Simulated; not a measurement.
Values are calculated unless marked as measured or tabulated.
All-electron atom: Po in [Hg] 6p4.

Level of theory: scalar-relativistic Kohn-Sham, PBE, spin-polarised, spherical densities, finite nucleus; open shells are filled with parallel spins first (spin-orbit coupling, left out, can overturn this in heavy ions); Fermi nuclear charge, rms radius 5.5628 fm (a radial shooting solver on a logarithmic mesh with Libxc functionals).

Energy parts (eV):
| part | energy |
|---|---|
| total | -603697.23 |
| kinetic | 686660.95 |
| electron-nucleus | -1510382.83 |
| Hartree | 230983.38 |
| exchange-correlation | -10958.72 |

Orbitals (lengths in bohr, moments of r in powers of bohr; <r^-3> diverges for s and p1/2; r(max) is where P^2 peaks):
1s up: occ. 1; eigenvalue (eV) -93210.48; <r^2> 0.0003356; <r> 0.01554; r(max) 0.009481
1s down: occ. 1; eigenvalue (eV) -93210.45; <r^2> 0.0003356; <r> 0.01554; r(max) 0.009481
2s up: occ. 1; eigenvalue (eV) -16824.42; <r^2> 0.005075; <r> 0.06539; r(max) 0.05526
2s down: occ. 1; eigenvalue (eV) -16824.41; <r^2> 0.005075; <r> 0.06539; r(max) 0.05526
2p up: occ. 3; eigenvalue (eV) -14357.53; <r^-3> 32570; <r^2> 0.004359; <r> 0.05968; r(max) 0.04622
2p down: occ. 3; eigenvalue (eV) -14357.51; <r^-3> 32570; <r^2> 0.004359; <r> 0.05968; r(max) 0.04622
3s up: occ. 1; eigenvalue (eV) -4083.383; <r^2> 0.03258; <r> 0.1687; r(max) 0.1559
3s down: occ. 1; eigenvalue (eV) -4083.366; <r^2> 0.03258; <r> 0.1687; r(max) 0.1559
3p up: occ. 3; eigenvalue (eV) -3380.666; <r^-3> 7625; <r^2> 0.03395; <r> 0.1711; r(max) 0.1565
3p down: occ. 3; eigenvalue (eV) -3380.647; <r^-3> 7625; <r^2> 0.03395; <r> 0.1711; r(max) 0.1565
3d up: occ. 5; eigenvalue (eV) -2684.154; <r^-3> 911.3; <r^2> 0.02815; <r> 0.1551; r(max) 0.1275
3d down: occ. 5; eigenvalue (eV) -2684.137; <r^-3> 911.3; <r^2> 0.02815; <r> 0.1551; r(max) 0.1275
4s up: occ. 1; eigenvalue (eV) -949.5614; <r^2> 0.1545; <r> 0.3701; r(max) 0.3496
4s down: occ. 1; eigenvalue (eV) -949.5330; <r^2> 0.1545; <r> 0.3701; r(max) 0.3496
4p up: occ. 3; eigenvalue (eV) -719.2499; <r^-3> 1901; <r^2> 0.1775; <r> 0.3954; r(max) 0.3697
4p down: occ. 3; eigenvalue (eV) -719.2197; <r^-3> 1901; <r^2> 0.1775; <r> 0.3954; r(max) 0.3697
4d up: occ. 5; eigenvalue (eV) -458.8801; <r^-3> 202.3; <r^2> 0.1979; <r> 0.4143; r(max) 0.3748
4d down: occ. 5; eigenvalue (eV) -458.8458; <r^-3> 202.3; <r^2> 0.1979; <r> 0.4143; r(max) 0.3748
4f up: occ. 7; eigenvalue (eV) -173.0749; <r^-3> 42.12; <r^2> 0.2190; <r> 0.4290; r(max) 0.3346
4f down: occ. 7; eigenvalue (eV) -173.0358; <r^-3> 42.12; <r^2> 0.2190; <r> 0.4290; r(max) 0.3346
5s up: occ. 1; eigenvalue (eV) -171.6941; <r^2> 0.7335; <r> 0.8095; r(max) 0.7532
5s down: occ. 1; eigenvalue (eV) -171.6113; <r^2> 0.7335; <r> 0.8096; r(max) 0.7532
5p up: occ. 3; eigenvalue (eV) -106.1452; <r^-3> 374.6; <r^2> 0.9550; <r> 0.9210; r(max) 0.8394
5p down: occ. 3; eigenvalue (eV) -106.0653; <r^-3> 374.7; <r^2> 0.9540; <r> 0.9206; r(max) 0.8396
5d up: occ. 5; eigenvalue (eV) -33.2454; <r^-3> 27.36; <r^2> 1.600; <r> 1.178; r(max) 0.9976
5d down: occ. 5; eigenvalue (eV) -33.0378; <r^-3> 27.58; <r^2> 1.581; <r> 1.172; r(max) 0.9970
6s up: occ. 1; eigenvalue (eV) -17.3066; <r^2> 4.807; <r> 2.063; r(max) 1.796
6s down: occ. 1; eigenvalue (eV) -16.2634; <r^2> 4.745; <r> 2.048; r(max) 1.779
6p up: occ. 3; eigenvalue (eV) -6.1088; <r^-3> 32.47; <r^2> 9.015; <r> 2.799; r(max) 2.307
6p down: occ. 1; eigenvalue (eV) -4.9207; <r^-3> 32.10; <r^2> 9.477; <r> 2.856; r(max) 2.296

The highest occupied level is 6p down at -4.921 eV. For comparison, the ionisation energy in NIST's Atomic Spectra Database is 8.418 eV (measured). In exact Kohn-Sham theory the highest level is minus the ionisation energy, but local and semilocal functionals leave it too shallow, through self-interaction and a potential that decays too fast; potentials with the right tail come closer. Summed over all electrons, <r^2> = 76.18 bohr^2, which gives a Langevin (diamagnetic) susceptibility term of -60.3 x 10^-6 cm^3/mol.

Cost: the calculation behind this took 0.32 s on one thread (processor not recorded).
